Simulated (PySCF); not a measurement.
**Si2GeH6Cl2O**

The system: Si2GeH6Cl2O, a small molecule; neutral, singlet. The structure, one conformer, was relaxed in the gas phase by PBE0-D3(BJ)/def2-SVP. No frequency run checks that it is a minimum.

SMILES: [SiH3]O[Si](Cl)(Cl)[GeH3]

Coordinates in Å:
```
Si1    -1.085   -0.156    0.670
O2     -0.030    1.092    0.683
Si3     1.375    1.829    0.180
Ge4    -0.460   -1.868   -0.843
Cl5    -1.205   -0.917    2.582
Cl6    -2.943    0.578    0.164
H7      2.011    0.996   -0.885
H8      1.044    3.175   -0.361
H9      2.300    1.953    1.340
H10     0.937   -2.396   -0.473
H11    -0.426   -1.299   -2.271
H12    -1.480   -3.014   -0.768
```

Shieldings: GIAO PBE0/pcSseg-1. Shifts are against computed references at the same level: H TMS (σ 31.27 ppm), Si TMS (σ 352.0 ppm). Core levels by delta-SCF with SCAN, pcX-2 on the ionised atom and pcseg-1 elsewhere, spin-free X2C (2p3/2 is the spin-free 2p value less a third of a first-order spin-orbit splitting); from the vacuum level, for chosen atoms.

(1) Give the shieldings and core levels atom by atom.

(2) Which of Si1, Si3 holds its core electrons tightest, and by how much against the loosest?

(3) By CAM-B3LYP/def2-SVPD (TDDFT singlets, Tamm-Dancoff triplets, ionisation by delta-SCF), where does absorption start, and what does vertical ionisation take?

## Answers

(1) 
```csv
atoms,bonded to,σ (ppm),δ (ppm),core level (eV)
Si1,2 Cl + 1 Ge + 1 O,341.0,11.0,2p3/2 108.79
O2,2 Si,250.6,-,1s 538.39
Si3,1 O + 3 H,388.7,-36.7,2p3/2 108.04
Ge4,1 Si + 3 H,1661.1,-,-
Cl5,1 Si,782.4,-,2p3/2 206.02
Cl6,1 Si,781.9,-,2p3/2 206.02
H7 H8 H9,1 Si,26.22,5.04,-
H10 H11 H12,1 Ge,27.60,3.66,-
```

Values are those of this one static structure, with the three H of a rotating XH3 group averaged; atoms that internal rotation interchanges would show their mean in an NMR spectrum.

(2) Si1 (bonded to 2 Cl + 1 Ge + 1 O), by 0.75 eV over Si3 (bonded to 1 O + 3 H).

(3) The lowest singlet lies at 7.09 eV (f 0.037), the strongest of the first 6 at 7.32 eV (f 0.333), the lowest triplet at 6.31 eV; vertical ionisation takes 10.34 eV.

Shieldings and excitations lack spin-orbit coupling, which matters at and next to atoms heavier than Zn.

The 3 runs behind this took 6.3 min in all, one thread each of Arm Neoverse V1 on a shared host, launched as `OMP_NUM_THREADS=1 python cluster_run.py task.json out`.
